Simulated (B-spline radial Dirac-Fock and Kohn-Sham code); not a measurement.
The Cf atom: differential elastic cross section for positrons at 280 eV

The computed values come from a radial atomic solver: relativistic (Dirac) partial waves in the static field of the Dirac-Fock atom, without polarisation or absorption potentials. Below a few hundred eV the neglected polarisation potential matters, most of all at small angles.

Input of the calculation (task.json; shells as n, l, electrons):

```json
{"items": [{
  "Z": 98,
  "q": 0,
  "cfg": [[1, 0, 2], [2, 0, 2], [2, 1, 6], [3, 0, 2], [3, 1, 6], [3, 2, 10], [4, 0, 2], [4, 1, 6], [4, 2, 10], [4, 3, 14], [5, 0, 2], [5, 1, 6], [5, 2, 10], [5, 3, 10], [6, 0, 2], [6, 1, 6], [7, 0, 2]],
  "A": 251,
  "rrms": 5.8435,
  "do": "elastic",
  "energies": [[280.0, 1]],
  "theta": [0, 1, 2, 3, 5, 7, 10, 15, 20, 25, 30, 40, 50, 60, 70, 80, 90, 100, 110, 120, 130, 140, 150, 160, 170, 180]
}]}
```

Launch: `python xray2_run.py task.json out`

```
θ (°)  dσ/dΩ (a₀²/sr)
    0             192
    1             188
    2             177
    3             161
    5             121
    7            83.1
   10            43.7
   15            16.2
   20            7.32
   25            3.87
   30            2.35
   40            1.18
   50           0.717
   60           0.474
   70           0.337
   80           0.253
   90           0.199
  100           0.162
  110           0.136
  120           0.118
  130           0.105
  140          0.0954
  150          0.0888
  160          0.0844
  170          0.0819
  180          0.0811
```

The total elastic cross section is 19.7 a₀², the first transport cross section 2.78 a₀² and the second, weighted with (3/2) sin²θ, 4.78 a₀². The mean deflection is ⟨1 − cos θ⟩ = 0.141, and 4.0 % of the collisions scatter beyond 90°.

Phase shifts modulo π (rad) for κ = −1 to −5: -0.928, 0.268, 1.135, -1.400, -0.983.
